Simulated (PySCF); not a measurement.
Several orderings of computed values.

Each SMILES stands for a single optimised conformer of the isolated species, non-relativistic unless stated; the electronic structure was computed with PySCF and density fitting.

Dipoles, sizes and rotational constants follow the conformer. The torsions of the flexible species, by atom-mapped SMILES:
- `[CH3:1][CH2:2][O:3][C@@H:4]1[CH2:5][C@@:6]1([Cl:7])[CH2:8][O:9][SiH3:10]`: C1–C2–O3–C4 -178°, C2–O3–C4–C5 154°, C5–C6–C8–O9 38°, C6–C8–O9–Si10 -176°
- `[CH2:1]=[N:2][Si@H:3]([CH2:4][NH:5][CH3:6])[N:7]([CH3:8])[CH3:9]`: C1–N2–Si3–C4 -99°, N2–Si3–C4–N5 54°, Si3–C4–N5–C6 -179°, N2–Si3–N7–C8 157°
- `[CH3:1][O:2][CH2:3][C@@H:4]1[CH2:5][C@:6]1([Cl:7])[CH2:8][O:9][SiH3:10]`: C1–O2–C3–C4 -176°, O2–C3–C4–C5 143°, C5–C6–C8–O9 -17°, C6–C8–O9–Si10 -170°
- `[CH3:1]/[CH:2]=[C:3](/[F:4])[SiH2:5][CH2:6][CH3:7]`: C2–C3–Si5–C6 -73°, C3–Si5–C6–C7 179°
- `[CH3:1][C@@H:2]([F:3])[C@H:4]1[CH2:5][CH2:6][SiH2:7]1`: C1–C2–C4–C5 180°
- `[CH3:1][CH2:2][O:3][C:4]([F:5])([F:6])[CH2:7][F:8]`: C1–C2–O3–C4 180°, C2–O3–C4–F5 -58°, O3–C4–C7–F8 180°
- `[CH3:1][SiH:2]([CH3:3])/[CH:4]=[CH:5]\[CH2:6][F:7]`: C1–Si2–C4–C5 -67°, C4–C5–C6–F7 -144°
- `[CH2:1][N:2]([CH3:3])[Si@@H:4]([OH:5])[O:6][SiH3:7]`: C1–N2–Si4–O5 -168°, N2–Si4–O6–Si7 34°, H–O5–Si4–N2 147°

The conformers of `CN[Si@@H](N)NCC1CC1`, `O[Si@@H]1CC[C@H](OCCCl)C1` and `C=N[C@@H](CC)[Si@@H](N)NC` aren't listed.

Task: Rank by HOMO–LUMO gap, lowest first (PBE0/pcSseg-1 at GFN2-xTB geometries).
A. `O[Si@@H]1CC[C@H](OCCCl)C1`
B. `CN[Si@@H](N)NCC1CC1`
C. `[C@@]1([C@@H](C1)COC)(CO[SiH3])Cl`
D. `C(O[SiH3])[C@]1(Cl)C[C@H]1OCC`
E. `C=N[Si@H](CNC)N(C)C`

Result: E (5.32 eV), D (7.10 eV), C (7.44 eV), B (7.62 eV), A (8.20 eV).

Task: By how much do the two ends of that ranking differ?

Result: By 2.88 eV, between `O[Si@@H]1CC[C@H](OCCCl)C1` and `C=N[Si@H](CNC)N(C)C`.

Task: Rank by HOMO energy, lowest first (PBE0/pcSseg-1 at GFN2-xTB geometries).
A. `C=N[C@@H](CC)[Si@@H](N)NC`
B. `C=N[Si@H](CNC)N(C)C`
C. `CCO[C@@H]1C[C@@]1(Cl)CO[SiH3]`
D. `CN[Si@@H](N)NCC1CC1`

Result: C (-7.02 eV), A (-6.58 eV), D (-6.42 eV), B (-6.12 eV).

Task: By how much do the two ends of that ranking differ?

Result: By 0.90 eV, between `C=N[Si@H](CNC)N(C)C` and `CCO[C@@H]1C[C@@]1(Cl)CO[SiH3]`.

Task: Rank by smallest rotational constant, lowest first (GFN2-xTB).
A. `C[C@@H](F)[C@H]1CC[SiH2]1`
B. `C/C=C(/F)[SiH2]CC`
C. `C=N[Si@H](CNC)N(C)C`
D. `C1[C@H]([C@]1(Cl)CO[SiH3])OCC`
E. `COC[C@@H]1C[C@]1(Cl)CO[SiH3]`
F. `[CH2]N(C)[Si@@H](O)O[SiH3]` [radical]
G. `O(CC)C(F)(CF)F`
H. `C[SiH](C)/C=C\CF`

Result: D (0.421 GHz), E (0.505 GHz), C (0.628 GHz), H (0.854 GHz), F (0.908 GHz), B (0.959 GHz), G (1.069 GHz), A (1.371 GHz).

Cost: 11 timed runs behind this (inputs of 15 to 24 atoms) needed 64 s to 2.5 min of wall time each (median 1.7 min), on one thread of various Arm Neoverse processors. The hosts were shared with other jobs.
